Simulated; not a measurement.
`BB1OC1F` + `Cl[SiH]1N[SiH2]1` → `BN1[SiH2][SiH]1Cl` + `FC1BO1` at 298.15 K and 1 bar (cleavage of the B–B bond).

Gas-phase electronic energies from the program, PBE0-D4/def2-TZVP geometries. CCSD(T)/CBS adds triple-zeta CCSD(T) − MP2 to the extrapolated MP2 energy (def2 sets, frozen cores).

| species | CCSD(T)/CBS energy (Eh) | H − E (kJ/mol) | S (J/(mol·K)) |
| --- | --- | --- | --- |
| `BB1OC1F` | -264.35927 | 139.7 | 303.9 |
| `Cl[SiH]1N[SiH2]1` | -1095.09347 | 131.5 | 319.7 |
| `BN1[SiH2][SiH]1Cl` | -1120.50903 | 165.8 | 353.1 |
| `FC1BO1` | -238.98850 | 104.5 | 267.1 |

H − E and S are ideal-gas, rigid-rotor, harmonic terms from PBE0-D4/def2-TZVP, for one conformer and one mirror image of each species. 1 Eh = 2625.50 kJ/mol, R = 8.31446 J/(mol·K).

Q: By hand: ΔE, ΔH, ΔS and ΔG.

A: ΔE = (-1120.50903) + (-238.98850) − (-264.35927) − (-1095.09347) = -0.04479 Eh = -117.6 kJ/mol. Δ(H − E) = 165.8 + 104.5 − 139.7 − 131.5 = -0.9, so ΔH = -118.5 kJ/mol. ΔS = 353.1 + 267.1 − 303.9 − 319.7 = -3.4 J/(mol·K). ΔG = -118.5 − 298.15 × (-3.4)/1000 = -117.5 kJ/mol.

Q: By hand: the equilibrium constant, and the temperature at which ΔG would vanish if ΔH and ΔS stayed fixed.

A: log₁₀ K = −ΔG/(RT ln 10) = 20.6. ΔG = 0 at ΔH/ΔS = 34853 K, far beyond where these terms or the molecules hold.

The number of gas molecules stays the same, so ΔS is small and ΔH decides. A doubt of 5 kJ/mol in ΔE shifts log₁₀ K by 0.9 here. Other conformers and mirror images would add mixing entropy, several J/(mol·K) or more a flexible species. These are equilibria of isolated gas molecules and say nothing of rates. Largest T1 diagnostic: 0.016 (customary marks: 0.02 for closed shells, 0.045 for open ones).

Wall times of runs on species here (6 to 10 atoms): PBE0-D4/def2-TZVP relaxation (4 runs), 15 to 34 s each; PBE0-D4/def2-TZVP vibrational analysis (4 runs), 50 s to 2.4 min each. They ran on 2 to 4 threads of Arm Neoverse V1 or Arm Neoverse V2. The hosts were shared, so the times are rough. The program was a development build.
